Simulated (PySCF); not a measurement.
A series of derivatives of tetrahydropyran

Parent skeleton `[CH2:1]1[CH2:2][CH2:3][O:4][CH2:5][CH2:6]1`; one hydrogen on atom 3 is replaced by X. Hydrogens on one atom are averaged.

[PySCF: geometry: GFN2-xTB; σ from GIAO-PBE0/pcSseg-1; no relativistic terms; no solvent; single conformer]

Scale: $^{13}$C, $^{1}$H vs TMS; H2O for $^{17}$O (reference shieldings calculated alike).

Parent (X = H): C1 27.6, C2 30.5, C3 72.2, O4 52.8, C5 72.2, C6 30.5, H(C1) 1.58, H(C2) 1.43, H(C3) 3.76 ppm. Effects are Δδ = δ(X) − δ(H), positive for deshielding.

(1) Give Δδ (ppm) for X = CH2OH, SSiH3, CHF2.

(2) Which position responds most, and to which substituents?

Answers

(1) 
```tsv
X	SMILES	C1	C2	C3	O4	C5	C6	H(C1)	H(C2)	H(C3)
CH2OH	OC[C@H]1CCCCO1	-0.1	-0.1	+9.9	+6.9	+0.3	-0.6	+0.10	+0.24	-0.63
SSiH3	[SiH3]S[C@@H]1CCCCO1	-0.6	+9.4	+8.7	+28.5	+0.2	-1.8	+0.05	+0.28	+0.73
CHF2	FC(F)[C@@H]1CCCCO1	-1.1	-4.5	+10.3	+8.0	+0.6	-0.6	+0.11	+0.25	-0.34
```

(2) O4: from +6.9 ppm with CH2OH to +28.5 ppm with SSiH3.

Experimental scales use liquid or dissolved standards, which lie at an offset from isolated H2O (liquid H2O: subtract about 36 ppm).

Cost: 4 timed runs behind this (PBE0/pcSseg-1 NMR shielding; inputs of 16 to 20 atoms) needed 19 to 36 s of wall time each, on one thread of Arm Neoverse V2 (where recorded). Some hosts were shared with other jobs.
